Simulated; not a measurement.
The numbers below are computed, except where a source is named.
All-electron atom: the phosphorus ion P2+ in [Ne] 3s2 3p1.

Code: a radial shooting solver on a logarithmic mesh with Libxc functionals. Model: non-relativistic Kohn-Sham, LDA (Slater exchange, VWN5 correlation), spin-polarised, spherical densities, point nucleus; open shells are filled with parallel spins first.

Energy parts (eV):
total: -9221.609
kinetic: 9201.988
electron-nucleus: -21694.017
Hartree: 3846.939
exchange-correlation: -576.520

Orbitals (lengths in bohr, moments of r in powers of bohr; r(max) is where P^2 peaks; r(90%) holds 90 % of the orbital's charge):
orbital,occ.,eigenvalue (eV),r(max),<r^4>,<1/r>,r(90%)
1s up,1,-2093.998,0.06824,0.0005518,14.52,0.186
1s down,1,-2093.834,0.06824,0.0005517,14.52,0.186
2s up,1,-195.8003,0.4215,0.1955,2.799,0.823
2s down,1,-195.6084,0.4216,0.1945,2.800,0.822
2p up,3,-148.1983,0.3537,0.1922,2.707,0.813
2p down,3,-147.9592,0.3538,0.1908,2.708,0.812
3s up,1,-34.4515,1.511,19.20,0.7884,2.60
3s down,1,-33.2322,1.509,19.71,0.7869,2.61
3p up,1,-24.9070,1.667,32.54,0.6891,2.97
3p down,0,-23.7476,1.671,34.41,0.6838,3.01
3d up,0,-12.5129,2.103,113.4,0.4759,4.07
3d down,0,-11.6076,2.166,136.1,0.4611,4.26
4s up,0,-10.8330,3.883,562.0,0.3286,6.01
4s down,0,-10.4988,3.958,612.1,0.3204,6.14

The highest occupied level is 3p up at -24.907 eV. For comparison, the ionisation energy in NIST's Atomic Spectra Database is 30.203 eV (measured). In exact Kohn-Sham theory the highest level is minus the ionisation energy, but local and semilocal functionals leave it too shallow, through self-interaction and a potential that decays too fast; potentials with the right tail come closer. Virial ratio -V/T = 2.00213. Spin moment in Bohr magnetons: 1. The spin density at the nucleus is -0.08141 e/bohr^3 (1s -0.08441, 2s -0.01165, 3s 0.01465), a Fermi contact field of -4.27 T. Summed over all electrons, <r^2> = 13.90 bohr^2, which gives a Langevin (diamagnetic) susceptibility term of -11 x 10^-6 cm^3/mol.

Run on one thread of a shared host, so times are rough (Arm Neoverse N1): 0.15 s of CPU time, 0.15 s wall, 14 iterations on 2486 mesh points.
